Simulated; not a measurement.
Species: Si3+. Configuration: [Ne] 3s1. All-electron calculation, non-relativistic Kohn-Sham, SCAN, spin-unpolarised, spherical densities, point nucleus; meta-GGA in the generalised Kohn-Sham scheme. Program: a radial shooting solver on a logarithmic mesh with Libxc functionals.

Unscreened Slater integrals over Kohn-Sham orbitals (hartree).

integral,value
"F0(3s,3s)",0.48055
"F0(3s,2p)",0.63174
"G1(3s,2p)",0.047582
"F0(3s,2s)",0.62757
"G0(3s,2s)",0.037766
"F0(3s,1s)",0.69045
"G0(3s,1s)",0.018690
"F0(2p,2p)",1.7242
"F2(2p,2p)",0.79265
"F0(2p,2s)",1.6512
"G1(2p,2s)",0.98589
"F0(2p,1s)",2.4278
"G1(2p,1s)",0.32923
"F0(2s,2s)",1.6040
"F0(2s,1s)",2.2675
"G0(2s,1s)",0.18341
"F0(1s,1s)",8.4289

Cost: the run behind this took 0.19 s (wall time) on one thread (processor not recorded).
